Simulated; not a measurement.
Results of a calculation; reference values are marked as such.
All-electron atom: Po4+ in [Kr] 4d10 4f14 5s2 5p5 5d10 6s2 5f1 (not the ground configuration). Level of theory: scalar-relativistic Kohn-Sham, r2SCAN, spin-polarised, spherical densities, finite nucleus; open shells are filled with parallel spins first (spin-orbit coupling, left out, can overturn this in heavy ions); meta-GGA in the generalised Kohn-Sham scheme; Fermi nuclear charge, rms radius 5.5628 fm (a radial shooting solver on a logarithmic mesh with Libxc functionals).

Unscreened Slater integrals over Kohn-Sham orbitals (hartree). They are taken over the spin-up orbitals.

integral      value
F0(5f,5f)   0.38774
F2(5f,5f)   0.19120
F4(5f,5f)   0.12231
F6(5f,5f)  0.088714
F0(5f,6s)   0.43062
G3(5f,6s)   0.15542
F0(5f,5d)   0.49169
F2(5f,5d)   0.18603
F4(5f,5d)   0.10742
G1(5f,5d)   0.18605
G3(5f,5d)   0.11217
G5(5f,5d)  0.078882
F0(5f,5p)   0.50616
F2(5f,5p)   0.15603
G2(5f,5p)  0.090838
G4(5f,5p)  0.061117
F0(6s,6s)   0.48930
F0(6s,5d)   0.57295
G2(6s,5d)   0.11291
F0(6s,5p)   0.59452
G1(6s,5p)  0.051386
F0(5d,5d)   0.79848
F2(5d,5d)   0.42267
F4(5d,5d)   0.28520
F0(5d,5p)   0.87487
F2(5d,5p)   0.45151
G1(5d,5p)   0.55638
G3(5d,5p)   0.34874
F0(5p,5p)   0.98415
F2(5p,5p)   0.53259

Derived for the open shells (J is the average intra-shell exchange parameter used in DFT+U). 5p: J = F2/5 = 0.1065 hartree. 5f: F4/F2 = 0.640, F6/F2 = 0.464, J = (286 F2 + 195 F4 + 250 F6)/6435 = 0.01565 hartree.

Time and hardware: the calculation behind this took 0.27 s on one thread of Intel Xeon Platinum 8488C. The host was shared with other jobs.
